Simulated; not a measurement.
Breaking the Cd1–H2 bond in CdH2O (SMILES [OH][CdH]) (multiplicity 1 held, fragments rigid). Energies count from the point at 1.644 Å.
Geometry at that point (charge 0, multiplicity 1):
```xyz
4

Cd    -0.2673    -0.0991    -0.0305
H     -1.7878    -0.6990    -0.2066
O      1.6116     0.5006     0.1771
H      1.7266     1.4525     0.2546
```

Restricted levels (R-, RO-) in cc, def2 and unpolarised 6-31G sets keep to the state of the molecule at rest. U- levels take the lowest unrestricted solution at each point, which mixes spins at long bonds. Curves can end on different states.

Correlated levels freeze the cores.

Run with Gaussian orbitals.  In def2 rows elements past Kr take small-core potentials, without spin–orbit coupling.

One of these levels gives 3.173 eV for the energy at R = 5.261 Å. Which?
A. U-PBE/def2-TZVPP
B. R-r2SCAN/def2-TZVPP
C. R-CCSD(T)/def2-TZVPP

A, U-PBE/def2-TZVPP. The others give 4.664 (R-r2SCAN/def2-TZVPP), 2.568 (R-CCSD(T)/def2-TZVPP). At this length the perturbative triples on the closed-shell reference overshoot and pull the R-CCSD(T) value down, which is a failure of the method and not the bond's true energy.

Doubts at one or more of the structures used: a spin-contaminated determinant (U-PBE/def2-TZVPP); a restricted determinant that unrestricted orbitals would lower (R-r2SCAN/def2-TZVPP, R-CCSD(T)/def2-TZVPP); other coupled-cluster roots lie near (R-CCSD(T)/def2-TZVPP); T1 above 0.05 (R-CCSD(T)/def2-TZVPP).
